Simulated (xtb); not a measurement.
Sc, charge -1, singlet (GFN-xTB shapes and energies of metal compounds can be far from the true ones) (a state made from the parent by changing its charge); xtb with GFN1-xTB.

xtb was given this input:
```
$ xtb mol.xyz --gfn 1 --chrg -1 --uhf 0 --json

# file mol.xyz
1

Sc     0.00000000     0.00000000     0.00000000
```

It wrote (shortened):

```
   ID    Z sym.   atoms
    1   21 Sc     1

           -------------------------------------------------
          |                Calculation Setup                |
           -------------------------------------------------

           -------------------------------------------------
          |                 G F N 1 - x T B                 |
           -------------------------------------------------

          ...................................................
          :                      SETUP                      :
          :.................................................:
          :  # basis functions                  10          :
          :  # atomic orbitals                   9          :
          :  # shells                            3          :
          :  # electrons                         4          :
          :  # halogen bonds                     0          :
          :  max. iterations                   250          :
          :  Hamiltonian                  GFN1-xTB          :
          :  restarted?                      false          :
          :  GBSA solvation                  false          :
          :  PC potential                    false          :
          :  electronic temp.          300.0000000     K    :
          :  accuracy                    1.0000000          :
          :  -> integral cutoff          0.2500000E+02      :
          :  -> integral neglect         0.1000000E-07      :
          :  -> SCF convergence          0.1000000E-05 Eh   :
          :  -> wf. convergence          0.2000000E-04 e    :
          :  Broyden damping             0.4000000          :
          :  net charge                         -1          :
          :  unpaired electrons                  0          :
          ...................................................

 iter      E             dE          RMSdq      gap      omega  full diag
   1     -0.8129103 -0.812910E+00  0.377E+01    0.00       0.0  T
   2     -0.8129103  0.333067E-14  0.302E+01    0.00       0.0  T
   3     -1.1149832 -0.302073E+00  0.505E+00    0.00       0.0  T
   4     -1.1149840 -0.766671E-06  0.404E+00    0.00       0.0  T
   5     -0.9853162  0.129668E+00  0.168E+01    0.00       0.0  T
   6     -1.1149832 -0.129667E+00  0.755E+00    0.00       0.0  T
   7     -1.1149832  0.000000E+00  0.604E+00    0.00       0.0  T
   8     -1.1149832 -0.885509E-10  0.465E+00    0.00       0.0  T
   9     -1.1150587 -0.754326E-04  0.370E+00    0.00       0.0  T
  10     -0.8236993  0.291359E+00  0.250E+01    0.00       0.0  T
  11     -1.1149832 -0.291284E+00  0.948E+00    0.00       0.0  T
  12     -1.1149832  0.000000E+00  0.758E+00    0.00       0.0  T
  13     -1.1149832  0.000000E+00  0.584E+00    0.00       0.0  T
  14     -1.1149832 -0.672495E-10  0.467E+00    0.00       0.0  T
  15     -1.1150440 -0.608223E-04  0.372E+00    0.00       0.0  T
  16     -0.8254390  0.289605E+00  0.249E+01    0.00       0.0  T
  17     -1.1149832 -0.289544E+00  0.946E+00    0.00       0.0  T
  18     -1.1149832  0.000000E+00  0.757E+00    0.00       0.0  T
  19     -1.1149832  0.000000E+00  0.583E+00    0.00       0.0  T
  20     -1.1149832 -0.727645E-10  0.466E+00    0.00       0.0  T
  21     -1.1150479 -0.646925E-04  0.371E+00    0.00       0.0  T
  22     -0.8249115  0.290136E+00  0.249E+01    0.00       0.0  T
  23     -1.1149832 -0.290072E+00  0.947E+00    0.00       0.0  T
  24     -1.1149832  0.000000E+00  0.757E+00    0.00       0.0  T
  25     -1.1149832  0.000000E+00  0.583E+00    0.00       0.0  T
  26     -1.1149832 -0.709828E-10  0.467E+00    0.00       0.0  T
  27     -1.1150467 -0.634498E-04  0.372E+00    0.00       0.0  T
  28     -0.8250748  0.289972E+00  0.249E+01    0.00       0.0  T
  29     -1.1149832 -0.289908E+00  0.947E+00    0.00       0.0  T
  30     -1.1149832  0.000000E+00  0.757E+00    0.00       0.0  T
  31     -1.1149832  0.000000E+00  0.583E+00    0.00       0.0  T
[...]
 213     -1.1150470 -0.637385E-04  0.372E+00    0.00       0.0  T
 214     -0.8250364  0.290011E+00  0.249E+01    0.00       0.0  T
 215     -1.1149832 -0.289947E+00  0.947E+00    0.00       0.0  T
 216     -1.1149832  0.000000E+00  0.757E+00    0.00       0.0  T
 217     -1.1149832  0.000000E+00  0.583E+00    0.00       0.0  T
 218     -1.1149832 -0.713958E-10  0.467E+00    0.00       0.0  T
 219     -1.1150470 -0.637385E-04  0.372E+00    0.00       0.0  T
 220     -0.8250364  0.290011E+00  0.249E+01    0.00       0.0  T
 221     -1.1149832 -0.289947E+00  0.947E+00    0.00       0.0  T
 222     -1.1149832  0.000000E+00  0.757E+00    0.00       0.0  T
 223     -1.1149832  0.000000E+00  0.583E+00    0.00       0.0  T
 224     -1.1149832 -0.713958E-10  0.467E+00    0.00       0.0  T
 225     -1.1150470 -0.637385E-04  0.372E+00    0.00       0.0  T
 226     -0.8250364  0.290011E+00  0.249E+01    0.00       0.0  T
 227     -1.1149832 -0.289947E+00  0.947E+00    0.00       0.0  T
 228     -1.1149832  0.000000E+00  0.757E+00    0.00       0.0  T
 229     -1.1149832  0.000000E+00  0.583E+00    0.00       0.0  T
 230     -1.1149832 -0.713958E-10  0.467E+00    0.00       0.0  T
 231     -1.1150470 -0.637385E-04  0.372E+00    0.00       0.0  T
 232     -0.8250364  0.290011E+00  0.249E+01    0.00       0.0  T
 233     -1.1149832 -0.289947E+00  0.947E+00    0.00       0.0  T
 234     -1.1149832  0.000000E+00  0.757E+00    0.00       0.0  T
 235     -1.1149832  0.000000E+00  0.583E+00    0.00       0.0  T
 236     -1.1149832 -0.713958E-10  0.467E+00    0.00       0.0  T
 237     -1.1150470 -0.637385E-04  0.372E+00    0.00       0.0  T
 238     -0.8250364  0.290011E+00  0.249E+01    0.00       0.0  T
 239     -1.1149832 -0.289947E+00  0.947E+00    0.00       0.0  T
 240     -1.1149832  0.000000E+00  0.757E+00    0.00       0.0  T
 241     -1.1149832  0.000000E+00  0.583E+00    0.00       0.0  T
 242     -1.1149832 -0.713958E-10  0.467E+00    0.00       0.0  T
 243     -1.1150470 -0.637385E-04  0.372E+00    0.00       0.0  T
 244     -0.8250364  0.290011E+00  0.249E+01    0.00       0.0  T
 245     -1.1149832 -0.289947E+00  0.947E+00    0.00       0.0  T
 246     -1.1149832  0.000000E+00  0.757E+00    0.00       0.0  T
 247     -1.1149832  0.000000E+00  0.583E+00    0.00       0.0  T
 248     -1.1149832 -0.713958E-10  0.467E+00    0.00       0.0  T
 249     -1.1150470 -0.637385E-04  0.372E+00    0.00       0.0  T
 250     -0.8250364  0.290011E+00  0.249E+01    0.00       0.0  T

   *** convergence criteria cannot be satisfied within 250 iterations ***

         #    Occupation            Energy/Eh            Energy/eV
      -------------------------------------------------------------
         1        0.7930           -0.0742511              -2.0205
         2        0.7930           -0.0742511              -2.0205 (HOMO)
         3        0.7930           -0.0742511              -2.0205 (LUMO)
         4        0.7930           -0.0742511              -2.0205
         5        0.7930           -0.0742511              -2.0205
         6        0.0349           -0.0708197              -1.9271
         7                          0.2386897               6.4951
       ...                                ...                  ...
         9                          0.2386897               6.4951
      -------------------------------------------------------------
                  HL-Gap            0.0000000 Eh            0.0000 eV
             Fermi-level           -0.0746502 Eh           -2.0313 eV

ERROR STOP

Error termination. Backtrace:

########################################################################
[ERROR] Program stopped due to fatal error
-3- Single point calculation terminated
-2- xtb_calculator_singlepoint: Electronic structure method terminated
-1- scf: Self consistent charge iterator did not converge
########################################################################

abnormal termination of xtb
```

Convergence was not reached.
